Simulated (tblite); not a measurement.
CH$_{3}$BO, charge -1, doublet, geometry from GFN2-xTB (a state made from the parent by changing its charge; the spin is typed, not shown lowest); tblite with GFN1-xTB.

tblite was given this input:
```
$ tblite run mol.xyz --method gfn1 --charge -1 --spin 1 --guess eeq --json tblite.json --no-restart

# file mol.xyz
6

B     -1.23168269    -0.14355173    -0.44830487
H     -1.75682116    -0.54712582     0.58014082
H     -1.61456931     0.98335581    -0.71417730
H     -1.47745118    -0.89102625    -1.38148987
O      1.10898769     0.14207530     0.67742759
C      0.35589228     0.00599207    -0.27706167
```

Output, abridged:

```
xTB calculator
 | screened Coulomb repulsion
 | Coulomb electrostatics
 |  * isotropic Klopman-Ohno-Mataga-Nishimoto electrostatics
 |  * onsite third-order electrostatics
 | DFT-D3(BJ) dispersion correction

halogen bonding energy    0.0000000000000E+00 Eh
repulsion energy          7.5827692652621E-02 Eh
dispersion energy        -1.0544932158405E-03 Eh
number of electrons       1.7000000000000E+01 e
integral cutoff           2.1261634374110E+01 bohr

------------------------------------------------------------
  cycle        total energy    energy error   density error
------------------------------------------------------------
      1     -9.886971070632  -9.9617443E+00   6.3929904E-01
      2     -9.936285294871  -4.9314224E-02   3.6868337E-01
      3     -9.935801824821   4.8347005E-04   9.7176083E-02
      4     -9.939042026908  -3.2402021E-03   1.7897590E-02
      5     -9.939236842103  -1.9481519E-04   4.3184624E-03
      6     -9.939237578976  -7.3687338E-07   1.8677645E-03
      7     -9.939241586960  -4.0079844E-06   1.1027020E-04
      8     -9.939241596298  -9.3374002E-09   1.5196622E-05
------------------------------------------------------------

electronic energy        -1.0014014795734E+01 Eh
total energy             -9.9392415962977E+00 Eh

Post processing:
 | Mayer-Wiberg bond orders

[Info] JSON dump of results written to 'tblite.json'
```
